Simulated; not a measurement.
`CC(C)(C)[NH][In]([F])[F]` + H₂Se → `[F][In]([F])[SeH]` + `CC(C)(C)N`  (ligand exchange at the In–N bond)

Calculated with an electronic-structure code (gas phase, PBE0-D4/def2-TZVP geometries, no zero-point term in ΔE). CBS: MP2 limit from def2 TZ/QZ plus the TZ coupled-cluster correction, frozen cores. DFT in def2-TZVPP. def2 core potentials past Kr. For In, Se outer-core shells are correlated without core-valence functions, which leaves a few kJ/mol of doubt a bond. Scalar relativity is left out up to krypton. Each species was taken in one conformer, which may not be the lowest.

| level | ΔE (kJ/mol) |
| --- | --- |
| r2SCAN-D4 | -99.4 |
| B97M-V | -97.2 |
| r2SCAN0-D4 | -105.3 |
| PBE | -103.2 |
| BLYP | -103.5 |
| r2SCANh | -104.0 |
| r2SCAN0 | -107.7 |
| SCS-MP2/def2-TZVPP | -90.5 |

(1) What does CCSD(T)/CBS give? (Estimate.)

Largest T1 diagnostic among the species: 0.015.

## Answers

(1) The calculation gave: -91.1 kJ/mol. The listed levels differ from it by -8.3, -6.1, -14.2, -12.1, -12.4, -12.9, -16.6, 0.6 kJ/mol.

In def2-TZVPP, CCSD(T) changes the Hartree–Fock value by +32.0 kJ/mol (the triples alone add +4.5 kJ/mol) and MP2 changes it by +32.0 kJ/mol. At CCSD(T), def2-SVP lies +3.8 kJ/mol from the extrapolated value and def2-TZVPP +2.0 kJ/mol.

CCSD(T)/CBS has its own doubt, a few kJ/mol and more with outer-core shells, so smaller differences from it don't rank the levels.

Wall times of runs on species here (3 to 18 atoms): PBE0-D4/def2-TZVPP single point (4 runs), 0.56 to 6.5 s each on 2 to 4 threads, plus one NVIDIA H100 GPU for one of the runs; PBE0-D4/def2-TZVP vibrational analysis (3 runs), 4.5 s to 5.1 min each on 2 to 4 threads. The processor was AMD EPYC 7R13 (where recorded). Some hosts and some GPUs were shared, so the times are rough. The program was a development build.
